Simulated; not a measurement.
Gas-phase electronic energies from the program, PBE0-D4/def2-TZVP geometries. CCSD(T)/CBS is the MP2 limit (def2-TZVPP, def2-QZVPP) plus CCSD(T) − MP2 in def2-TZVPP, frozen cores. This one scheme is used for every species. Functionals use def2-TZVPP. B3LYP here is the variant with VWN-RPA as its local correlation; programs differ in this. For Ga outer-core shells are correlated without core-valence functions, which leaves a few kJ/mol of doubt a bond. Scalar relativity is left out up to krypton. One conformer a species, not always the lowest.

Reaction (formal loss of a carbene): `[CH3][Ga]([SH])[CH2]F` → `[CH]F` + `[CH3][GaH][SH]`

`[CH3][Ga]([SH])[CH2]F`:

Cartesian coordinates in Å:
```
C 0.663 0.999 1.265
Ga -0.098 0.153 -0.327
S -0.567 1.330 -2.142
C -0.525 -1.782 -0.515
F -0.216 -2.469 0.657
H 1.653 0.583 1.465
H 0.038 0.783 2.135
H 0.752 2.080 1.150
H -0.153 2.498 -1.625
H -1.588 -1.937 -0.729
H 0.040 -2.237 -1.335
```

`[CH]F`:

Z-matrix (Å, degrees):
```
C
F 1 1.301
H 1 1.126 2 102.3
```

`[CH3][GaH][SH]`:

Z-matrix (Å, degrees):
```
C
Ga 1 1.960
H 1 1.090 2 112.0
H 1 1.093 2 110.0 3 121.2
H 1 1.093 2 109.8 3 -120.9
S 2 2.208 1 119.9 3 2.7
H 2 1.564 1 126.4 3 -177.5
H 6 1.343 2 95.1 1 -0.1
```

CCSD(T)/CBS gives +375.4 kJ/mol.

Q: Another level gave +390.1 kJ/mol. Which?
A. PBE0/def2-TZVPP
B. PBE0-D4/def2-TZVPP
C. SCS-MP2/def2-TZVPP
D. B3LYP/def2-TZVPP

A: A. PBE0 390.1, B3LYP 363.7, SCS-MP2/def2-TZVPP 376.9, PBE0-D4 395.9 kJ/mol.

Largest T1 diagnostic among the species: 0.018.

In def2-TZVPP, CCSD(T) changes the Hartree–Fock value by +47.1 kJ/mol (the triples alone add +3.2 kJ/mol) and MP2 changes it by +75.8 kJ/mol. The D4 term adds +10.5 kJ/mol with B3LYP and +5.9 kJ/mol with PBE0; it sums over pairs of atoms, weighted by their polarisabilities, and B3LYP, whose exchange is more repulsive, gets the larger term.

CCSD(T)/CBS has its own doubt, a few kJ/mol and more with outer-core shells, so smaller differences from it don't rank the levels.

Wall times of runs on species here (3 to 11 atoms): PBE0-D4/def2-TZVPP single point (3 runs), 0.71 to 3.9 s each on 2 to 4 threads; CCSD(T)/def2-QZVPP single point, 8.5 s on 2 threads; PBE0-D4/def2-TZVP relaxation (3 runs), 6 to 32 s each on 2 to 4 threads; MP2/def2-QZVPP single point (2 runs), 26 to 28 s each on 2 to 4 threads; CCSD(T)/def2-TZVPP single point (3 runs), 1.8 s to 4.8 min each on 2 to 4 threads; PBE0-D4/def2-TZVP vibrational analysis (2 runs), 5.5 s to 2 min each on 2 threads. The processor was Arm Neoverse V2 (where recorded). Some hosts were shared, so the times are rough. The program was a development build.
